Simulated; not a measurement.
Harmonic frequencies (cm⁻¹) at PBE0-D4/def2-TZVP from the program: 63, 91, 129, 138, 149, 247, 449, 590, 602, 624, 1091, 1117, 1133, 1382, 1458, 1485, 1511, 3013, 3069, 3120, 3606.

Each molecule was computed in one conformer, which needn't be the lowest.

Question: Which molecule is it?
A. `C[S][In]([F])[F]`
B. `C[O][In]([SH])[SH]`
C. `C[NH][In]([F])[F]`
D. `[OH][In]([SH])[SH]`

Answer: C.

Wall times of runs on species here: PBE0-D4/def2-TZVP vibrational analysis (4 runs), 95 s to 3.9 min each. They ran on 4 threads of Arm Neoverse V1 or Arm Neoverse V2 (where recorded). Some shared hosts; development build.
